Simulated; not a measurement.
Li+, 2 electrons, occupied as [He].

All-electron calculation, Dirac Kohn-Sham, PBE, spin-unpolarised, spherical densities, point nucleus. Program: a radial shooting solver on a logarithmic mesh with Libxc functionals.

Energy parts (Ry):
part                     energy
total                 -14.51511
kinetic                14.43529
electron-nucleus      -32.18593
Hartree                 6.55827
exchange-correlation   -3.32275

Orbitals (lengths in bohr, moments of r in powers of bohr; r(90%) holds 90 % of the orbital's charge):
orbital  occ.  eigenvalue (Ry)     <r>  <1/r>  r(90%)
1s1/2       2         -4.44037  0.5789  2.682    1.05

The highest occupied level is 1s1/2 at -60.414 eV. Summed over all electrons, <r^2> = 0.9195 bohr^2, which gives a Langevin (diamagnetic) susceptibility term of -0.728 x 10^-6 cm^3/mol. For comparison, the ionisation energy in NIST's Atomic Spectra Database is 75.640 eV (theoretical). In exact Kohn-Sham theory the highest level is minus the ionisation energy, but local and semilocal functionals leave it too shallow, through self-interaction and a potential that decays too fast; potentials with the right tail come closer.

Cost: the run behind this needed 0.02 s of wall time on one thread (processor not recorded).
